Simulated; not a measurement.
The numbers below are computed, except where a source is named.
Correlation energies from several functionals, in hartree. Species: N [He] 2s2 2p3; Rn40+ [Kr] 4d10; Zr4+ [Kr]. Code: a radial shooting solver on a logarithmic mesh with Libxc functionals. Model: non-relativistic Kohn-Sham, LDA (Slater exchange, Perdew-Wang correlation), spin-polarised, spherical densities, point nucleus. Every spin shell is full or empty, so the densities are truly spherical. Functionals are evaluated on that one density, not self-consistently.

functional         N    Rn40+     Zr4+
PW92        -0.42562  -5.6610  -3.4738
PZ          -0.42004  -5.6768  -3.4721
Wigner      -0.26708  -2.5540  -1.9384
Chachiyo    -0.41197  -5.6209  -3.4273
LYP         -0.19225  -2.6189  -1.8260
AM05        -0.37928  -5.3105  -3.2174
TPSS        -0.18282  -2.9095  -1.8572
revTPSS     -0.19114  -2.9269  -1.8812
SCAN        -0.18028  -2.8857  -1.8434
r2SCAN      -0.18133  -2.8940  -1.8601

Timing: 3 timed runs behind this took 0.14 to 0.27 s of wall time each, on one thread (processor not recorded).
